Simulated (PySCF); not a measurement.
A GIAO shielding run with PySCF 2.14.0 with density-fitted response routines (density fitting, non-relativistic, gas phase) on SMILES [Si@H](OCC=C)(S)C=C, C$_{5}$H$_{10}$OSSi:

```
$ OMP_NUM_THREADS=1 python probes_run.py task.json out

{"job": {"kind": "nmr", "xc": "PBE0", "basis": "pcSseg-1"}, "charge": 0, "multiplicity": 1}
C     -2.285900     1.058284     1.058811
C     -1.610487     1.097053    -0.073921
C     -1.308002    -0.103099    -0.916764
O      0.023147    -0.083506    -1.364798
Si     1.268698    -1.003269    -0.891276
S      2.821450    -0.296234    -2.195145
C      1.842734    -0.811700     0.890240
C      1.268903    -0.050557     1.810722
H     -2.668081     0.133064     1.458989
H     -2.493800     1.948199     1.627772
H     -1.222030     2.026903    -0.466372
H     -1.518361    -1.024510    -0.365307
H     -1.940127    -0.083171    -1.815299
H      1.009891    -2.413621    -1.187256
H      2.030279     0.416101    -2.979276
H      2.734329    -1.363341     1.162784
H      0.382769     0.526859     1.599393
H      1.655827     0.032864     2.815052
```

Hardware: 1 thread of an Intel Xeon, shared host. The job also computes population analyses, field gradients.

Question: How large is the calculation?

Answer: 78 electrons, 200 basis functions and 1082 auxiliary functions.

Question: How long does it take, and how much memory does it need?

Answer: 2 min of wall time, with 14 SCF cycles and 5 response iterations; peak memory 0.91 GiB. Times on a shared host scatter by some tens of per cent.
